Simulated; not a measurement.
Results at the PBE0-D4/def2-TZVP geometry: LUMO energy (B3LYP/def2-TZVPP) -1.31 eV; HOMO energy (PBE0/def2-TZVPP) -8.16 eV; HOMO energy (PBE/def2-TZVPP) -6.96 eV.

Each molecule was computed in one conformer, which needn't be the lowest.

Which molecule gave them?
A. `F[SiH](F)[NH][GeH3]`
B. `N[Si@H](F)C[Si@@H](N)F`
C. `F[SiH](F)S[SiH2]Cl`
D. `Cl[SiH2][GeH2][Cl]`

D. The others give `F[SiH](F)[NH][GeH3]`: -0.12, -8.06, -6.64; `F[SiH](F)S[SiH2]Cl`: -0.57, -8.43, -7.18; `N[Si@H](F)C[Si@@H](N)F`: 0.36, -7.88, -6.41.

B3LYP here is the variant with VWN-RPA as its local correlation; programs differ in this.

Wall time of a run on species here: PBE0-D4/def2-TZVP vibrational analysis, 2.8 min. It ran on 4 threads (processor not recorded). Development build of the program.
